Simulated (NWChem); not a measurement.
```json
[
 {"": "A", "SMILES": "[SiH2](F)/C=N\\C", "formula": "C2H6FNSi", "geometry optimised at": "B3LYP/6-31G* (spherical d)"},
 {"": "B", "SMILES": "OC[Si@@H](F)Cl", "formula": "CH4ClFOSi", "geometry optimised at": "PBE0/def2-SVP"},
 {"": "C", "SMILES": "C([Si@H](Cl)O)F", "formula": "CH4ClFOSi", "geometry optimised at": "PBE0/def2-SVP"},
 {"": "D", "SMILES": "C[Si](O)(F)Cl", "formula": "CH4ClFOSi", "geometry optimised at": "PBE0/def2-SVP"}
]
```

Question: Rank by dipole moment, lowest first, as NWChem gives it at CAM-B3LYP/def2-SVP. Flexible species stand in one conformer each, which need not be the lowest.

Answer: D (1.13 D), C (1.54 D), A (1.91 D), B (2.27 D)
